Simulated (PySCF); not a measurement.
Isomers C5H12O2Si:

A. `CO[SiH](OC)C1CC1`
B. `CC[SiH]1OCCCO1`
C. `CC(C)CC(=O)O[SiH3]`

Spectrum 1. ¹H NMR (300 MHz, computed): δ 5.07 (m, 1H), 4.42 (m, 2H), 4.19 (m, 2H), 2.20 (m, 1H), 1.28 (m, 1H), 1.09 (t, 3H), 0.40 (m, 2H). ¹³C{¹H} NMR (computed): δ 67.3 (CH2), 36.7 (CH2), 10.4 (CH2), 7.0 (CH3).

Spectrum 2. ¹H NMR (300 MHz, computed): δ 4.94 (d, 1H), 3.84 (s, 6H), 0.45 (m, 2H), 0.40 (m, 2H), -0.48 (m, 1H). ¹³C{¹H} NMR (computed): δ 51.7 (CH3), 2.1 (CH2), -3.4 (CH).

Spectrum 3. ¹H NMR (300 MHz, computed): δ 4.81 (s, 3H), 2.27 (m, 2H), 2.20 (m, 1H), 0.98 (d, 6H). ¹³C{¹H} NMR (computed): δ 180.3 (C), 47.3 (CH2), 28.2 (CH), 24.0 (CH3).

One conformer, equivalent nuclei averaged, no relativistic terms, gas phase. NMR shieldings at PBE0/pcSseg-1/GIAO; structure optimised with GFN2-xTB; PySCF.

δ = σ(ref) − σ, references computed at the same level: TMS for ¹H, ¹³C. Where no couplings were computed, multiplicities follow the n + 1 count of equivalent neighbours, and m marks all less simple cases (inequivalent or close neighbours, rings, F or P nearby). Shifts are as computed. Against solution values, carbons near 30 ppm lie about +3 ppm off and those near 130 ppm about +5 ppm. Of 1211 compounds with measured shifts, 218 miss one by over three times the rms of a fit or turn the order of signals round; such compounds aren't used in these exercises.

Task: Which spectrum belongs to which compound?

Result: 1–B, 2–A, 3–C.

- Spectrum 1 (B): 4 ¹³C signals; δC 67.3 is an sp3 CH2 bonded to O; δC 36.7 is an sp3 CH2 in a ring.
- Spectrum 2 (A): 3 ¹³C signals; δC 51.7 is a methyl carbon bonded to O; δC 2.1 is a three-membered-ring carbon.
- Spectrum 3 (C): 4 ¹³C signals; δC 47.3 is an sp3 CH2 α to a carbonyl; δC 28.2 is an sp3 CH.

Timing: 3 timed runs behind this (PBE0/pcSseg-1 NMR shielding; inputs of 20 atoms) needed 51 to 89 s of wall time each, on one thread of various Arm Neoverse and Intel Xeon processors. The hosts were shared with other jobs, which can slow a run.
